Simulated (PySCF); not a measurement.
Compound: C3H6SeSi.
Bonds: C1–C2 (double), C2–C3, C3–Si4, Si4–Se5, C2–Se5. Hydrogens: H6, H7 on C1; H8, H9 on C3; H10, H11 on Si4.

Method: PySCF 2.14.0, PBE0-D3(BJ)/def2-SVP geometry optimisation, gas phase; density fitting, grid level 1; the optimiser is geomeTRIC in internal coordinates, started from a GFN2-xTB structure with every atom displaced at random (about 0.01 Å).

Step 0: E = -76408.2284 eV
```
atom  x, y, z in Å  |  force x, y, z in eV/Å
C1      2.0765    0.0706    0.1959   -1.767   0.151   0.134
C2      0.7342    0.0654    0.2999    0.695  -0.057   0.128
C3     -0.3062   -0.1364   -0.7918    0.753   0.863   0.188
Si4    -1.8108   -0.0027    0.3057   -0.198  -0.248   0.324
Se5    -0.2596    0.2917    1.9390    0.221   0.055   0.317
H6      2.5289   -0.0371   -0.7664    0.446  -0.164  -0.841
H7      2.7039    0.2468    1.0440    0.521   0.070   0.674
H8     -0.1851    0.6437   -1.5577   -0.199   0.025  -0.124
H9     -0.1479   -1.0881   -1.2603   -0.037  -0.946  -0.559
H10    -2.6811    1.1658    0.0993   -0.315   0.228  -0.136
H11    -2.6126   -1.2476    0.4774   -0.119   0.025  -0.106
```

Step 1: E = -76408.3008 eV
```
atom  x, y, z in Å  |  force x, y, z in eV/Å
C1      2.0703    0.1552    0.1877    0.439  -0.145  -0.031
C2      0.7572    0.0087    0.3237   -0.281   0.191   0.000
C3     -0.2769   -0.1900   -0.7691    0.042  -0.213  -0.024
Si4    -1.8071    0.0024    0.3324   -0.045   0.040  -0.050
Se5    -0.2256    0.1574    1.9879   -0.043  -0.082  -0.030
H6      2.5336    0.0717   -0.8065   -0.086   0.042   0.167
H7      2.7330    0.3201    1.0454   -0.081   0.018  -0.112
H8     -0.1783    0.5634   -1.5620   -0.009   0.077  -0.107
H9     -0.1896   -1.1858   -1.2447   -0.040   0.110   0.098
H10    -2.6325    1.2260    0.0902    0.067   0.009   0.046
H11    -2.7439   -1.1571    0.4000    0.037  -0.048   0.045
```

Step 2: E = -76408.3079 eV
```
atom  x, y, z in Å  |  force x, y, z in eV/Å
C1      2.0761    0.1491    0.1926   -0.018  -0.069  -0.036
C2      0.7552    0.0178    0.3151   -0.014   0.097   0.035
C3     -0.2798   -0.1887   -0.7771    0.067   0.019  -0.049
Si4    -1.8077    0.0040    0.3278   -0.047  -0.007  -0.013
Se5    -0.2284    0.1487    1.9797    0.000  -0.040   0.013
H6      2.5436    0.0727   -0.7943   -0.007   0.011   0.004
H7      2.7290    0.3240    1.0511   -0.019   0.000   0.001
H8     -0.1857    0.5604   -1.5799   -0.009  -0.014  -0.012
H9     -0.1973   -1.1861   -1.2408   -0.007   0.001   0.035
H10    -2.6277    1.2316    0.1011    0.030   0.017   0.016
H11    -2.7373   -1.1614    0.4097    0.024  -0.013   0.006
```

Task: Estimate the geometry and energy of step 3. (The exact step hangs on the optimiser's Hessian estimate; all steps are aligned on step 2, rigid shifts and turns removed.)

Result: E = -76408.3096 eV, largest force 0.092 eV/Å
```
atom  x, y, z in Å  |  force x, y, z in eV/Å
C1      2.0723    0.1459    0.1911   -0.050   0.011   0.038
C2      0.7507    0.0275    0.3173    0.054  -0.001  -0.026
C3     -0.2770   -0.1857   -0.7791   -0.025   0.087  -0.016
Si4    -1.8068    0.0056    0.3249   -0.031  -0.026  -0.011
Se5    -0.2332    0.1417    1.9821    0.021  -0.012  -0.002
H6      2.5379    0.0748   -0.7956    0.004  -0.005  -0.039
H7      2.7244    0.3207    1.0488    0.023  -0.005   0.030
H8     -0.1835    0.5565   -1.5894   -0.004  -0.029   0.016
H9     -0.1937   -1.1871   -1.2306    0.002  -0.035   0.011
H10    -2.6217    1.2371    0.1059    0.005   0.012   0.008
H11    -2.7295   -1.1651    0.4096    0.001   0.004  -0.009
```

The energy changes by -0.0017 eV. The first-order estimate −F·Δx gives -0.0033 eV and the mean of the old and new forces, exact on a quadratic surface, -0.0017 eV. The step makes an angle of 48° with the force vector and moves no atom by more than 0.011 Å.

What follows is the cost of the whole optimisation. Hardware: Arm Neoverse V1, one thread (shared host). Cost: 65 s of wall time, 0.51 GiB resident at most.
